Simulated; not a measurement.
The gradient vanishes at this geometry of CH4B2.

```xyz
7

B      0.8485    -0.1272     0.0079
B      1.7710     1.3751     0.0854
C     -0.7087    -0.0752    -0.0142
H      1.4376    -1.1846    -0.0272
H     -1.0439     0.5608    -0.8571
H     -1.2337    -1.0372    -0.0628
H     -1.0708     0.4883     0.8683
```
Charge 0, spin multiplicity 1.

A frequency calculation with PBE/def2-TZVP, restricted follows. What does it show?

First-order saddle, 205i cm⁻¹. Modes (cm⁻¹): 205i, 147, 160, 683, 705, 748 (the lowest ones). The lowest imaginary mode moves mainly H4, H7, H5. Stepping along it and relaxing lowers the energy by 0.45 kcal/mol: the bonds are kept (that point against this one: another conformation, B–B–C–H torsions 18/96/151° against 56/180°), and the point group is then C1 (minimum). Another start of this set ends 95.4 kcal/mol lower than the final point (bonds 1 B–B, 2 B–C, 4 B–H, 1 C–H; C2v).
